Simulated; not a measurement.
Problem. Species: Lr5+. Configuration: [Rn] 5f12. Method: scalar-relativistic Kohn-Sham, BLYP, spin-polarised, spherical densities, point nucleus; open shells are filled with parallel spins first (spin-orbit coupling, left out, can overturn this in heavy ions); computed with a radial shooting solver on a logarithmic mesh with Libxc functionals. Some entries of the table are withheld. Estimate them.

| orbital | occ. | eigenvalue (hartree) | <1/r> (bohr^-1) | r(max) (bohr) |
|---|---|---|---|---|
| 1s down | 1 | -5675.119 | 154.8 | 0.006451 |
| 1s up | 1 | -5675.119 | 154.8 | 0.006451 |
| 2s up | 1 | -1112.334 | 36.47 | 0.04001 |
| 2s down | 1 | -1112.333 | 36.47 | 0.04001 |
| 2p up | 3 | -878.1203 | 27.99 | 0.03566 |
| 2p down | 3 | -878.1198 | 27.99 | 0.03566 |
| 3s up | 1 | -292.3038 | 13.22 | 0.1145 |
| 3s down | 1 | -292.2906 | 13.22 | 0.1145 |
| 3p up | 3 | -229.0078 | 10.90 | 0.1206 |
| 3p down | 3 | -228.9934 | 10.90 | 0.1206 |
| 3d up | 5 | -184.2376 | 9.952 | 0.09921 |
| 3d down | 5 | -184.2261 | 9.952 | 0.09921 |
| 4s up | 1 | -80.91329 | 5.789 | 0.2538 |
| 4s down | 1 | -80.90476 | 5.789 | 0.2538 |
| 4p up | 3 | -60.38417 | 4.888 | 0.2777 |
| 4p down | 3 | -60.37721 | 4.888 | 0.2777 |
| 4d up | 5 | -43.32274 | 4.402 | 0.2801 |
| 4d down | 5 | -43.31487 | 4.402 | 0.2801 |
| 4f up | 7 | -26.40906 | 4.060 | 0.2384 |
| 4f down | 7 | -26.39644 | 4.060 | 0.2384 |
| 5s up | 1 | -20.78855 | 2.697 | 0.5132 |
| 5s down | 1 | -20.75076 | 2.700 | 0.5129 |
| 5p up | 3 | -14.14454 | 2.264 | 0.5786 |
| 5p down | 3 | -14.09720 | 2.266 | 0.5783 |
| 5d up | 5 | -8.19570 | (1) | 0.6420 |
| 5d down | 5 | -8.14338 | (2) | 0.6415 |
| 6s up | 1 | (3) | 1.176 | 1.056 |
| 6s down | 1 | (4) | 1.172 | 1.057 |
| 6p up | 3 | -3.18762 | 0.9235 | (5) |
| 6p down | 3 | -3.16082 | 0.9189 | (6) |
| 5f up | 7 | -2.73201 | 1.415 | 0.7527 |
| 5f down | 5 | -2.68273 | 1.411 | 0.7527 |

Solution. 
(1) 5d up <1/r> (bohr^-1): 1.913
(2) 5d down <1/r> (bohr^-1): 1.914
(3) 6s up eigenvalue (hartree): -4.83769
(4) 6s down eigenvalue (hartree): -4.79815
(5) 6p up r(max) (bohr): 1.274
(6) 6p down r(max) (bohr): 1.277

Cost: the run behind this took 0.5 s of wall time on one thread (processor not recorded).
